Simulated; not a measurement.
C$_{2}$H$_{5}$AlS (`[CH2]1[AlH][CH2]S1`). Charge 0, multiplicity 1. All single points use the PBE0-D4/def2-TZVP geometry.

```xyz
9

C     0.956    0.322   -0.971
Al   -0.462    0.966    0.207
C    -0.698   -0.862    0.855
S     0.647   -1.348   -0.287
H     1.979    0.652   -0.774
H     0.783    0.351   -2.049
H    -1.135    2.374    0.511
H    -0.439   -1.078    1.894
H    -1.631   -1.377    0.616
```

Question: What is the dipole moment at B3LYP/def2-TZVPP? (Best estimate.)

Answer: the program gave: 1.85 D, with components (-0.79, 1.64, 0.35) D in this frame, pointing from negative to positive charge.

Question: And with PBE, r2SCAN, ωB97M-V? (An estimate is asked.)

Answer: The calculation gave: PBE 1.72 D, r2SCAN 1.88 D, ωB97M-V 1.86 D.

Question: Give the Mulliken charges with B3LYP, PBE, ωB97M-V in def2-TZVPP. (An estimate is asked.)

Answer: The calculation gave: 
```tsv
atom	B3LYP	PBE	ωB97M-V
C1	-0.33	-0.29	-0.41
Al2	0.48	0.40	0.48
C3	-0.33	-0.29	-0.41
S4	-0.11	-0.12	-0.05
H5	0.10	0.10	0.12
H6	0.10	0.10	0.12
H7	-0.13	-0.10	-0.10
H8	0.10	0.10	0.12
H9	0.10	0.10	0.12
```

B3LYP here is the variant with VWN-RPA as its local correlation; programs differ in this.

Wall-clock times of runs on this molecule (9 atoms): PBE0-D4/def2-TZVPP single point, 4.3 s; B97M-V/def2-TZVPP single point, 14 s; wB97M-V/def2-TZVPP single point, 17 s; PBE0-D4/def2-TZVP relaxation, 30 s; PBE0-D4/def2-TZVP vibrational analysis, 2.7 min. They ran on 2 threads of Arm Neoverse V1. The hosts were shared with other jobs. The program was a development build.
